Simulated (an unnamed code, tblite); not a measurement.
Ligand exchange: HOF + NaI → HOI + NaF

Species: HOF (hypofluorous acid) `OF`, singlet; NaI (Sodium Iodide), singlet; HOI (hypoiodous acid) `OI`, singlet; NaF, singlet. The partners trade F for I: O–F and Na–I bonds give way to O–I and Na–F.

Shapes, held fixed at every level: PBE0-D4/def2-TZVP. Programs: unnamed code, tblite 0.8.0. The zero-point and thermal change to 298 K, harmonic and unscaled (PBE0-D4/def2-TZVP), is -2.8 kJ/mol.

```tsv
level	kind	ΔH(298 K) (kJ/mol)	less CCSD(T)/def2-TZVPP	core time (sum over the molecules)
GFN2-xTB	semi-empirical	-164.0	-5.8	–
PBE-D4/def2-TZVPP	GGA	-159.1	-0.9	5.1 s
r2SCAN-D4/def2-TZVPP	meta-GGA	-154.1	+4.1	9.8 s
BHLYP-D4/def2-TZVPP	global hybrid	-158.0	+0.2	5.7 s
PBE0-D4/def2-TZVPP	global hybrid	-150.9	+7.3	4.6 s
wB97M-V/def2-TZVPP	range-separated hybrid	-156.9	+1.3	18 s
MP2/def2-SVP	perturbation theory	-130.5	+27.7	–
CCSD(T)/def2-SVP	coupled cluster or CI	-115.0	+43.2	3.7 s
CCSD(T)/def2-TZVPP	coupled cluster or CI	-158.2	0.0	15 s
```

The highest level, CCSD(T)/def2-TZVPP, gives ΔH(298 K) = -158.2 kJ/mol; the levels span -164.0 to -115.0. The column of differences is taken from that level and isn't an error. No measured value is set beside it here. For atoms past krypton def2 sets carry core potentials with scalar relativity. Outer-core shells of I, Na are correlated in most correlated rows, in sets that cover them unevenly. Core time is wall time times threads, on shared x86 and Arm servers, and rough.

Run times: 40 timed runs behind this, on 1 to 4 threads of various AMD EPYC, Arm Neoverse and Intel Xeon processors (where recorded). Among them: PBE0-D4/def2-TZVP vibrational analysis in the unnamed code (4 runs, 2 to 3 atoms), 3.3 to 8.5 s each on 2 to 4 threads. Each time covers all that its run computed. Some hosts were shared, so the times are rough. The unnamed code was a development build.
